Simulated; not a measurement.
Q: Cm IV, 93 electrons, occupied as [Rn] 5f6.75 7s0.25 (fractional occupations, a model configuration). Calculated with a radial shooting solver on a logarithmic mesh with Libxc functionals: Dirac Kohn-Sham, B86b exchange with PBE correlation, spin-unpolarised, spherical densities, finite nucleus; open shells fill j = l - 1/2 first; Fermi nuclear charge, rms radius 5.8153 fm. Some entries of the table are withheld. Estimate them.

orbital,occ.,eigenvalue (hartree),r(max) (bohr),<1/r> (bohr^-1)
1s1/2,2,-4718.468,0.007511,132.4
2s1/2,2,-896.6505,0.04546,33.81
2p1/2,2,(1),0.03201,33.83
2p3/2,4,(2),0.04148,23.95
3s1/2,2,-230.2202,0.1286,12.25
3p1/2,2,-216.4648,0.1186,12.17
3p3/2,4,-175.8845,0.1373,9.547
3d3/2,4,-154.0075,0.1053,9.451
3d5/2,6,-145.9779,0.1102,8.946
4s1/2,2,-60.88638,0.2856,5.256
4p1/2,2,-54.55337,0.2809,5.150
4p3/2,4,-43.74739,0.3167,4.251
4d3/2,4,-33.65677,0.3038,4.075
4d5/2,6,-31.69850,0.3138,3.898
4f5/2,6,-18.41451,0.2643,3.647
4f7/2,8,-17.88581,0.2686,3.581
5s1/2,2,-14.57698,0.5867,2.363
5p1/2,2,-12.02942,0.6007,2.252
5p3/2,4,-9.34125,0.6732,1.914
5d3/2,4,(3),0.7191,1.695
5d5/2,6,(4),0.7422,1.626
6s1/2,2,-2.96372,1.234,0.9996
6p1/2,2,-2.20148,1.337,0.8927
6p3/2,4,-1.74969,1.531,0.7541
5f5/2,6,-1.19210,0.9088,1.122
5f7/2,0.75,-1.13934,0.9266,1.093
7s1/2,0.25,-0.87027,2.846,0.4132

A: 
(1) 2p1/2 eigenvalue (hartree): -867.0384
(2) 2p3/2 eigenvalue (hartree): -692.8573
(3) 5d3/2 eigenvalue (hartree): -5.59265
(4) 5d5/2 eigenvalue (hartree): -5.19092

The run behind this took 0.27 s (wall time) on one thread (processor not recorded).
